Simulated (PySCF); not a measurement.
Electron correlation in Mn²⁺ (manganese, charge +2)

[Ar] 3d4 4s1, high-spin 6D determinant (an excited configuration). Computed with PySCF 2.14 in x2c-TZVPPall with one added diffuse shell each of s, p, d, f type (7s6p5d3f1g, 80 functions), with the spin-free X2C one-electron Hamiltonian (Gaussian nucleus). Frozen: [Ne]; 13 electrons correlated.

```
  level  correlation energy (mhartree)
   CCSD                        -369.09
    (T)                          -6.65
CCSD(T)                        -375.74
```

Diagnostics: T1 = 0.0060, D1 = 0.0206, largest double amplitude 0.026.

Cost of the coupled-cluster step: of the order of 60 core-seconds, for 13 correlated electrons.

This basis was not built for core-valence correlation, so the inner-shell part is incomplete.
